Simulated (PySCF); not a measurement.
A series of substituents X on one scaffold: ethynyl-X. Gas-phase values, no solvent. One relaxed conformer stands for each flexible species; it need not be the lowest. Strings in code marks are SMILES.

Calculation: ωB97X-D3(BJ)/def2-TZVP // B3LYP-D3(BJ)/def2-TZVP run with PySCF 2.14.0. All candidates: neutral, multiplicity 1. Delta-SCF ions had no search for a lower state. 

vertical ionisation energy (Delta-SCF): 10.89 eV
HOMO–LUMO gap: 12.91 eV
dipole moment: 1.81 D

Identify which member has these values.
(A) `[C-]#[N+]C#C`
(B) `C#COC`
(C) `C#CC=O`
(D) `C#CCF`

D, `C#CCF`. The others give `C#CC=O`: 10.73 eV, 10.87 eV, 2.92 D; `[C-]#[N+]C#C`: 11.19 eV, 11.88 eV, 2.79 D; `C#COC`: 9.58 eV, 12.53 eV, 2.04 D
